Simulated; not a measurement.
All-electron atom: Cf4+ in [Rn] 5f8 (the NIST ground configuration). All-electron calculation, scalar-relativistic Kohn-Sham, BP86, spin-polarised, spherical densities, point nucleus; open shells are filled with parallel spins first (spin-orbit coupling, left out, can overturn this in heavy ions). Program: a radial shooting solver on a logarithmic mesh with Libxc functionals.

Normalised radial functions P(r) = r R(r), r in bohr:

r          6s down    5f up  5f down
0.0005102   0.0572   0.0000   0.0000
0.0006805   0.0685   0.0000   0.0000
0.000915    0.0816   0.0000   0.0000
0.00122     0.0959   0.0000   0.0000
0.001641    0.1114   0.0000   0.0000
0.002188    0.1263   0.0000   0.0000
0.002919    0.1391   0.0000   0.0000
0.003924    0.1469   0.0000   0.0000
0.005234    0.1448   0.0000   0.0000
0.007037    0.1268   0.0001   0.0001
0.009385    0.0876   0.0002   0.0002
0.01262     0.0212   0.0005   0.0005
0.01683    -0.0655   0.0013   0.0013
0.02245    -0.1563   0.0035   0.0035
0.03018    -0.2148   0.0094   0.0093
0.04025    -0.1864   0.0232   0.0230
0.05412    -0.0365   0.0549   0.0545
0.07218     0.1791   0.1167   0.1157
0.09627     0.3045   0.2226   0.2207
0.1294      0.1529   0.3737   0.3704
0.1726     -0.2199   0.5124   0.5077
0.2321     -0.4178   0.5344   0.5291
0.3096     -0.0746   0.3222   0.3181
0.4129      0.4893  -0.1299  -0.1309
0.5551      0.4969  -0.6702  -0.6655
0.7404     -0.2321  -1.0051  -0.9936
0.9954     -0.9607  -1.0082  -0.9960
1.328      -1.0240  -0.7650  -0.7655
1.785      -0.6057  -0.4466  -0.4618
2.381      -0.2148  -0.2008  -0.2186
3.175      -0.0417  -0.0630  -0.0737
4.269      -0.0036  -0.0118  -0.0152

6s down: eigenvalue -98.366 eV, 5 radial nodes at r = 0.0136, 0.0570, 0.147, 0.321, 0.686 bohr, <r> = 1.28 bohr, 90 % of the charge inside 1.81 bohr. 5f up: eigenvalue -50.550 eV, 1 radial node at r = 0.384 bohr, <r> = 1.07 bohr, 90 % of the charge inside 1.67 bohr. 5f down: eigenvalue -46.834 eV, 1 radial node at r = 0.384 bohr, <r> = 1.09 bohr, 90 % of the charge inside 1.72 bohr.

The run behind this took 0.39 s of wall time on one thread (processor not recorded).
